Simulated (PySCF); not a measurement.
Compound: C2H8O2Si.
Structure used (PBE0-D3(BJ)/def2-SVP), in Å, numbered top down from 1:
```xyz
13
C2H8O2Si angstrom
C     -1.6595    0.1694   -0.8464
O     -0.6698   -0.8139   -0.6912
C     -0.2310   -0.9782    0.6128
O      0.5350    0.0950    1.0653
Si     1.8447    0.6644    0.1845
H     -1.3096    1.1639   -0.5201
H     -1.9154    0.2164   -1.9130
H     -2.5708   -0.0846   -0.2724
H      0.3590   -1.9123    0.6147
H     -1.0839   -1.0811    1.3112
H      2.6380    1.4938    1.1316
H      1.4155    1.5113   -0.9679
H      2.6647   -0.4804   -0.3184
```

Level: CAM-B3LYP/def2-SVPD in PySCF, non-relativistic, on one gas-phase PBE0-D3(BJ)/def2-SVP geometry that isn't relaxed in the solvent. The solvent is an IEF-PCM continuum (cavity from Bondi-type radii × 1.2), and excitations are vertical TDDFT with non-equilibrium linear response and a frozen core. The model holds no explicit solvent molecules, cavitation or dispersion.

```
run  E − E(gas) (kcal/mol)  HOMO (eV)  HOMO–LUMO gap (eV)  dipole (D)  lowest singlet (eV)  static polarisability (au)
gas                   0.00      -9.65               10.80        0.77                 7.54                        61.1
  P                  -3.12      -9.60               10.82        0.94                 7.56                        79.0
  Q                  -2.70      -9.60               10.82        0.92                 7.55                        76.2
```

Q: The runs were made in dichloromethane and methanol. Which run belongs to which solvent?

A: P = methanol, Q = dichloromethane. The dielectric constants are 8.93 (dichloromethane), 32.61 (methanol), and the energy falls further as ε rises. The optical constants n² used for the excitations are 2.03, 1.77 in the same order. In this model the ground state sees the solvent through ε alone.

Q: How constant is the ratio of the lowering to (ε − 1)/(2ε + 1)?

A: 
| solvent | (ε − 1)/(2ε + 1) | E − E(gas) (kcal/mol) | ratio (kcal/mol) | polarisation term (kcal/mol) |
| --- | --- | --- | --- | --- |
| dichloromethane | 0.420 | -2.70 | -6.4 | -2.97 |
| methanol | 0.477 | -3.12 | -6.5 | -3.48 |

The ratio changes by +1.7 % in size from dichloromethane to methanol. The polarisation term is half the interaction of the solute with the induced surface charges.

Cost: 3 timed runs behind this (TDDFT CAM-B3LYP/def2-SVPD; inputs of 13 atoms) needed 24 to 29 s of wall time each, on one thread of Intel Xeon Platinum 8259CL. The hosts were shared with other jobs, which can slow a run.
